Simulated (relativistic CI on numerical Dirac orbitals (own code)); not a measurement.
**Nd²⁺: computed level list**

These numbers are calculated, not measured: Dirac-Coulomb-Breit CI, KLI orbitals optimised for each configuration, QED by a radiative potential, valence Slater integrals scaled by 0.75 (own radial code, finite nucleus).

Configurations in the expansion (outside the closed core [Xe]): 4f4.

The lowest level is 4f4 5I_4, with 97 % of that term; Hund's rules for 4f4 give 5I with J = 4, in agreement.

```csv
No.,Configuration,Term,J,E (cm⁻¹),%,Landé g
1,4f4,5I,4,0.0,97,0.604
2,4f4,5I,5,1114.1,98,0.901
3,4f4,5I,6,2333.2,99,1.070
4,4f4,5I,7,3619.8,98,1.175
5,4f4,5I,8,4946.7,96,1.244
6,4f4,5F,1,10340.4,94,0.026
7,4f4,5F,2,10686.0,93,1.008
8,4f4,5F,3,11340.5,95,1.240
9,4f4,5S,2,11892.8,93,1.961
10,4f4,5F,4,12027.5,87,1.309
11,4f4,3K,6,12210.9,98,0.859
12,4f4,5F,5,13050.5,90,1.378
13,4f4,3K,7,13207.5,83,1.001
14,4f4,3H,4,13996.9,59,0.926
15,4f4,3K,8,14378.9,72,1.097
16,4f4,5G,3,15067.5,54,0.856
17,4f4,5G,2,15081.9,92,0.364
18,4f4,3H,5,15817.7,65,1.106
19,4f4,5G,4,16606.6,71,1.075
20,4f4,3G,3,17050.6,55,0.830
21,4f4,3L,7,17285.4,85,0.896
22,4f4,3D,2,17695.5,60,1.209
23,4f4,5G,5,17963.4,76,1.213
24,4f4,3H,6,18069.2,72,1.206
25,4f4,3L,8,18158.3,68,1.011
26,4f4,3D,1,18467.9,50,0.941
27,4f4,3L,9,18930.8,79,1.089
28,4f4,3M,8,18993.3,47,0.953
29,4f4,3G,4,19065.6,59,1.051
30,4f4,5G,6,19343.7,73,1.286
```

Energies count from the lowest computed level.

The mean weight of the leading LS term, summed over parents, in these 30 levels is 79 %, and that of the leading jj configuration (from the same eigenvectors) 55 %, so LS coupling describes them better.

One configuration and one scale for all Slater integrals: terms of lower spin can come out thousands of cm⁻¹ low, and their order can be wrong. 14 of the 40 excited levels that our extract of the measured tables holds in this range could be paired (the sources list more); they are missed by 576 cm⁻¹ on average and 2080 at most, and levels without a partner can miss by more. Some levels of the ground configuration have no partner and can miss by 10 % or more.

Landé's interval rule says that E(J) − E(J−1) = AJ with one A. For the ground term the intervals give A = 222.8, 203.2, 183.8, 165.9 cm⁻¹ for J = 5, 6, 7, 8; the multiplet is regular.

LS names give the leading component of a level, which can be under half, so a name can repeat, a term be missing and a line seem to break the LS rules.

The run behind this took 0.35 s on one thread (processor not recorded).
